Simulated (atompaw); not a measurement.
Plane-wave convergence, PAW (atompaw) potential for Os (Z = 76)

osmium (Os), PAW, made with atompaw 4.2.0.5 (PBEsol, scalar-relativistic). Core [Kr] 4d10 4f14, reference 5s2 5p6 5d5 6s0 6p0 (charge +3). Waves: 5s (bound): rc 1.65 bohr; 6s (bound, empty): rc 2.20 bohr; 5p (bound): rc 1.55 bohr; 6p (bound, empty): rc 2.15 bohr; 5d (bound): rc 2.20 bohr; 5d channel at 2.35 Ry: rc 2.20 bohr. Local part: bessel scheme, radius 1.85 bohr. Core correction: smooth core density matched at 1.35 bohr. Augmentation charge: besselshape compensation charge, radius 2.00 bohr; PAW radius 2.20 bohr; waves and projectors: custom rrkj vanderbiltortho.

The pseudo-atom Hamiltonian at the reference potential is diagonalised in spherical Bessel functions j_l(qr) that vanish at 20 bohr, with q² up to the cutoff. All-electron valence levels (Ry): 5s -8.9875, 6s -2.2333, 5p -5.9763, 6p -1.6108, 5d -2.5737.

How do the lowest levels (Ry) of each channel move with the cutoff, and are there ghosts?

```
cutoff (Ry)     s #1     s #2     s #3     p #1     p #2     p #3     d #1     f #1  Σ f·Δε (mRy)
          8  -8.0076  -2.2315  -0.9573  -1.7590  -1.0013  -0.6449  -1.7833  -0.7028       31215.6
         12  -8.8377  -2.2325  -0.9597  -4.4508  -1.6082  -0.7481  -2.4152  -0.7098       10245.1
         18  -8.9808  -2.2332  -0.9597  -5.7672  -1.6104  -0.7487  -2.5685  -0.7114        1293.7
         25  -8.9865  -2.2332  -0.9597  -5.9558  -1.6108  -0.7488  -2.5731  -0.7115         127.2
         40  -8.9873  -2.2333  -0.9598  -5.9755  -1.6108  -0.7489  -2.5736  -0.7115           4.9
         50  -8.9874  -2.2333  -0.9598  -5.9758  -1.6108  -0.7489  -2.5737  -0.7115           2.8
         60  -8.9874  -2.2333  -0.9598  -5.9761  -1.6108  -0.7489  -2.5737  -0.7115           0.9
         80  -8.9875  -2.2333  -0.9598  -5.9762  -1.6108  -0.7489  -2.5737  -0.7115           0.4
        400  -8.9875  -2.2333  -0.9598  -5.9762  -1.6108  -0.7489  -2.5737  -0.7115           0.0
```

Result: no extra level below or beside the all-electron valence levels (s, p, d, f tested); 10 mRy is reached at 35 Ry and 1 mRy at 60 Ry.

Time and hardware: the atompaw run behind this needed 25 s on one thread (processor not recorded).
